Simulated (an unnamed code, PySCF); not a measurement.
hexa-1,5-dien-3-yne (C6H6), SMILES C(C=C)#CC=C. Atoms are numbered in the order given.

```xyz
12

C      2.8117     0.0242     0.6413
C      2.0282     0.0175    -0.4495
C      0.6100     0.0053    -0.4249
C     -0.6100    -0.0053    -0.4249
C     -2.0282    -0.0175    -0.4495
C     -2.8117    -0.0242     0.6413
H      3.8998     0.0336     0.5468
H      2.3864     0.0205     1.6479
H      2.4929     0.0216    -1.4432
H     -2.4929    -0.0216    -1.4432
H     -2.3864    -0.0205     1.6479
H     -3.8998    -0.0336     0.5468
```

Geometry: PBE0-D3(BJ)/def2-SVP.

Two levels are set side by side: PBE-D3(BJ)/def2-SVP (unnamed code) and PBE0-D3(BJ)/def2-SVP (unnamed code). Each level has its own optimised geometry; the coordinates shown are those of the second. Frequencies come from the Hessian of PySCF at each geometry. Differences are taken from unrounded values.

```tsv
quantity	PBE0-D3(BJ)	PBE-D3(BJ)	PBE-D3(BJ) minus PBE0-D3(BJ)
mean bond length (Å)	1.210	1.218	0.008
bond C1–C2 (Å)	1.343	1.357	0.014
bond C2–C3 (Å)	1.419	1.417	-0.002
bond C3–C4 (Å)	1.220	1.235	0.014
bond C4–C5 (Å)	1.419	1.417	-0.002
bond C5–C6 (Å)	1.343	1.357	0.014
bond C1–H7 (Å)	1.092	1.100	0.008
bond C1–H8 (Å)	1.093	1.101	0.008
bond C2–H9 (Å)	1.097	1.106	0.009
bond C5–H10 (Å)	1.097	1.106	0.009
bond C6–H11 (Å)	1.093	1.101	0.008
bond C6–H12 (Å)	1.092	1.100	0.008
highest harmonic wavenumber (cm⁻¹)	3285	3193	-92
mean harmonic wavenumber (cm⁻¹)	1394	1345	-49
zero-point energy (kcal/mol)	59.77	57.68	-2.09
```

GGA bonds tend to be longer and softer than those of functionals with exact exchange. Differences between two approximate levels are no errors against the true value.
